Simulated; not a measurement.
Consider the ligand exchange at a B–C bond: `CBC[SeH]` + `NC=[Se]` → `CBNC=[Se]` + `C[SeH]`.

Gas-phase electronic energies from the program, PBE0-D4/def2-TZVP geometries. CCSD(T)/CBS is the MP2 limit (def2-TZVPP, def2-QZVPP) plus CCSD(T) − MP2 in def2-TZVPP, frozen cores. DFT in def2-TZVPP. For Se outer-core shells are correlated without core-valence functions, which leaves a few kJ/mol of doubt a bond. Scalar relativity is left out up to krypton. Each species was taken in one conformer, which may not be the lowest. Close contacts that the SMILES don't draw, and that count in the energies: Se···B 2.35 Å in `CBC[SeH]`.

`CBC[SeH]`:

```xyz
11

C    -1.305   -0.536   -0.706
B    -0.348    0.017    0.412
C     1.167   -0.323    0.439
Se    1.297    1.448   -0.464
H    -0.790   -0.880   -1.609
H    -1.830   -1.406   -0.290
H    -2.080    0.176   -0.999
H    -0.794    0.611    1.357
H     1.566   -1.046   -0.270
H     1.753   -0.288    1.352
H     1.364    2.228    0.777
```

`NC=[Se]`:

```xyz
6

N     0.390   -0.159   -0.613
C    -0.371    0.004    0.464
Se   -0.339    1.402    1.564
H     0.319   -0.978   -1.193
H     1.056    0.556   -0.860
H    -1.055   -0.825    0.639
```

`CBNC=[Se]`:

```xyz
11

C     1.158    0.056   -1.066
B    -0.351   -0.257   -0.843
N    -1.023   -0.160    0.413
C    -0.506    0.207    1.609
Se   -1.404    0.306    3.129
H     1.740    0.345   -0.191
H     1.248    0.854   -1.812
H     1.641   -0.814   -1.525
H    -1.045   -0.604   -1.755
H    -2.011   -0.381    0.462
H     0.552    0.448    1.577
```

`C[SeH]`:

```xyz
6

C    -0.198   -0.097    0.500
Se    1.187    0.349   -0.797
H    -0.987    0.651    0.489
H     0.290   -0.092    1.473
H    -0.599   -1.089    0.304
H     0.306    0.279   -1.969
```

```json
{"species": "`CBC[SeH]`", "r2SCAN0-D4 energy (Eh)": "-2506.77362"}
{"species": "`NC=[Se]`", "r2SCAN0-D4 energy (Eh)": "-2496.16134"}
{"species": "`CBNC=[Se]`", "r2SCAN0-D4 energy (Eh)": "-2560.93959"}
{"species": "`C[SeH]`", "r2SCAN0-D4 energy (Eh)": "-2442.02693"}
```

Q: Work out ΔE.

A: ΔE = (-2560.93959) + (-2442.02693) − (-2506.77362) − (-2496.16134) = -0.03156 Eh = -82.9 kJ/mol. CCSD(T)/CBS gives -88.2 kJ/mol.

Largest T1 diagnostic among the species: 0.017.

In def2-TZVPP, CCSD(T) changes the Hartree–Fock value by +22.3 kJ/mol (the triples alone add +3.3 kJ/mol) and MP2 changes it by +27.2 kJ/mol. From PBE to PBE0 (25 % exact exchange), in def2-TZVPP and without D4, ΔE moves by −3.8 kJ/mol. At CCSD(T), def2-SVP lies −13.1 kJ/mol from the extrapolated value and def2-TZVPP −1.1 kJ/mol.

Wall times of runs on species here (6 to 11 atoms): PBE0-D4/def2-TZVPP single point (4 runs), 1.5 to 3 s each; CCSD(T)/def2-SVP single point (4 runs), 1.3 to 37 s each; r2SCAN0-D4/def2-TZVPP single point (4 runs), 3 to 12 s each; PBE0-D4/def2-TZVP relaxation (4 runs), 9.5 to 37 s each; CCSD(T)/def2-TZVPP single point (4 runs), 17 s to 3.7 min each; PBE0-D4/def2-TZVP vibrational analysis (4 runs), 43 s to 7.5 min each. They ran on 2 to 4 threads of Arm Neoverse V1 or Arm Neoverse V2 (where recorded). Some hosts were shared, and the program was a development build.
